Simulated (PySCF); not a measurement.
# Po⁻ (polonium, charge -1) across methods

[Xe] 4f14 5d10 6s2 6p5, 2P determinant. Computed with PySCF 2.14 in aug-cc-pVQZ-PP with one added diffuse shell each of s, p, d, f, g type with ECP60MDF (8s8p6d4f3g, 117 functions), with scalar relativity through the core potential. The B2PLYP total includes its PT2 part (frozen core); its orbital energies are those of the SCF part.

| method | E (hartree) | mean ε 6s β (eV) | mean ε 6p α (eV) | mean ε 6p β (eV) | Σ⟨r²⟩ (bohr²) | ⟨S²⟩ |
| --- | --- | --- | --- | --- | --- | --- |
| LDA | -237.5692 | -10.225 | 0.082 | 0.565 | 93.33 | 0.752 |
| PBE0 | -237.8670 | -11.247 | -0.668 | -0.075 | 91.74 | 0.755 |
| r2SCAN | -237.9716 | -10.126 | -0.038 | 0.581 | 91.83 | 0.758 |
| B2PLYP | -237.5398 | -12.507 | -1.376 | -0.718 | 92.04 | 0.756 |
| wB97M-V | -237.8033 | -13.680 | -2.557 | -1.952 | 91.41 | 0.753 |
| PBE | -237.8845 | -9.910 | 0.179 | 0.692 | 94.12 | 0.754 |
| CAM-B3LYP | -237.8468 | -12.791 | -1.716 | -1.170 | 91.45 | 0.753 |

(1) Estimate the same row for UHF.

Energies and moments cover only the electrons outside the core potential. Spin-orbit coupling, absent here, splits the open shell strongly. The outer electron is barely bound at this level, so radii and moments hang on the diffuse functions.

The highest occupied level is positive at LDA, r2SCAN, PBE: only the finite basis holds that electron, which in a density functional comes from self-interaction.

Answers

(1) E (hartree) = -236.76057; mean ε 6s β (eV) = -14.500; mean ε 6p α (eV) = -2.791; mean ε 6p β (eV) = -1.854; Σ⟨r²⟩ (bohr²) = 91.39; ⟨S²⟩ = 0.762.
